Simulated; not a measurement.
Md79+, 22 electrons, occupied as [Ar] 3d4 (the NIST ground configuration). Method: Dirac Kohn-Sham, PBE, spin-unpolarised, spherical densities, finite nucleus; open shells fill j = l - 1/2 first; Fermi nuclear charge, rms radius 5.89 fm (estimated from 0.836 A^(1/3) + 0.57 fm); computed with a radial shooting solver on a logarithmic mesh with Libxc functionals.

Unscreened Slater integrals over Kohn-Sham orbitals (eV). Large and small components are both included. Empty in this configuration: 3d5/2.

integral,value
"F0(3d3/2,3d3/2)",219.63
"F2(3d3/2,3d3/2)",112.01
"F0(3d3/2,3p3/2)",198.13
"F2(3d3/2,3p3/2)",91.619
"G1(3d3/2,3p3/2)",91.063
"G3(3d3/2,3p3/2)",61.730
"F0(3d3/2,3p1/2)",215.33
"G1(3d3/2,3p1/2)",119.19
"F0(3d3/2,3s1/2)",206.68
"G2(3d3/2,3s1/2)",82.948
"F0(3d3/2,3d5/2)",214.55
"F2(3d3/2,3d5/2)",110.20
"G2(3d3/2,3d5/2)",105.83
"G4(3d3/2,3d5/2)",68.496
"F0(3p3/2,3p3/2)",185.90
"F2(3p3/2,3p3/2)",91.372
"F0(3p3/2,3p1/2)",198.75
"G2(3p3/2,3p1/2)",88.123
"F0(3p3/2,3s1/2)",192.19
"G1(3p3/2,3s1/2)",121.88
"F0(3p3/2,3d5/2)",194.47
"F2(3p3/2,3d5/2)",92.316
"G1(3p3/2,3d5/2)",94.778
"G3(3p3/2,3d5/2)",64.320
"F0(3p1/2,3p1/2)",216.32
"F0(3p1/2,3s1/2)",207.08
"G1(3p1/2,3s1/2)",124.30
"F0(3p1/2,3d5/2)",210.52
"G3(3p1/2,3d5/2)",75.845
"F0(3s1/2,3s1/2)",199.91
"F0(3s1/2,3d5/2)",202.59
"G2(3s1/2,3d5/2)",84.723
"F0(3d5/2,3d5/2)",209.96
"F2(3d5/2,3d5/2)",108.94
"F4(3d5/2,3d5/2)",70.581

Timing: the calculation behind this took 0.06 s of wall time on one thread (processor not recorded).
